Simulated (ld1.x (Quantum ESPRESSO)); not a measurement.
# Np: ultrasoft pseudisation with PBEsol, scalar-relativistic reference atom.

```json
{
  "Element": "neptunium",
  "Generator": "ld1.x (Quantum ESPRESSO) 7.5",
  "Type": "ultrasoft",
  "Functional": "PBEsol",
  "Relativity": "scalar-relativistic",
  "Frozen core": "[Rn]",
  "Valence charge": "7",
  "Reference configuration": "5f4 6d1 7s1.75 7p0 (charge +0.25)",
  "Partial waves": "7s (bound): rcut 2.55, rcutus 3.35 bohr; 7s channel at 0.05 Ry: rcut 2.55, rcutus 3.35 bohr; 7p (bound, empty): rcut 3.20, rcutus 4.45 bohr; 7p channel at 0.35 Ry: rcut 3.20, rcutus 4.45 bohr; 6d (bound): rcut 3.60, rcutus 4.10 bohr; 6d channel at 0.2 Ry: rcut 3.60, rcutus 4.10 bohr; 5f (bound): rcut 0.90, rcutus 1.15 bohr; 5f channel at -0.1 Ry: rcut 0.90, rcutus 1.15 bohr",
  "Local potential": "all-electron potential smoothed inside 1.70 bohr (lloc = -1)",
  "Core correction": "none",
  "Augmentation charge": "built from norm-conserving waves at rcut, not smoothed further"
}
```

Q: Does the generator finish with these settings?

A: No. ld1.x (Quantum ESPRESSO) 7.5 stopped with "run_pseudo: Errors in PS-KS equation": the pseudo-atom solver did not find the valence states with the expected number of nodes, which is the usual sign of a ghost state. Before that it printed "Warning: n=1, l=0 expected 0 nodes, found 1".

Cost: the calculation behind this lasted 1.1 s of wall time on one thread (processor not recorded).
